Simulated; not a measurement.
Reaction: BH2Se (SMILES B[Se], doublet) → BH2Se (SMILES [SeH][BH], doublet, planar cis conformer)
Each species at its own B3LYP-D3(BJ)/def2-TZVP minimum.

Property: isomerisation energy (0 K, harmonic B3LYP-D3(BJ) zero-point energies), in kcal/mol. Open shells are spin-unrestricted; no spin-orbit coupling. Correlated methods leave the cores frozen (noble-gas shells, and filled d and f shells in the p block). No relativity. CBS(X,Y): correlation extrapolated as X^-3, Hartree-Fock from the larger set (Q,5: extrapolated as (X+1)exp(-9√X)). A bracket is a step between two methods taken in the basis named. Double hybrids freeze cores in their MP2 part.

CCSD(T)/CBS(cc-pVQZ,cc-pV5Z) + [CCSDT(Q) - CCSD(T)]/cc-pVTZ + [CCSDTQ - CCSDT(Q)]/cc-pVDZ gives 28.1 kcal/mol.

### Question
What does PBE/def2-TZVPD give here, and how do the other levels compare?

### Answer
PBE gives 26.8 kcal/mol, 1.3 kcal/mol below it. Differences of the others: r2SCAN/def2-TZVPD -2.4; wB97M-V/def2-TZVPD 2.9; B2PLYP/def2-TZVPD 1.3; CCSD(T)/CBS(cc-pVQZ,cc-pV5Z) 0.0 kcal/mol. Nearer than PBE: CCSD(T)/CBS(cc-pVQZ,cc-pV5Z).
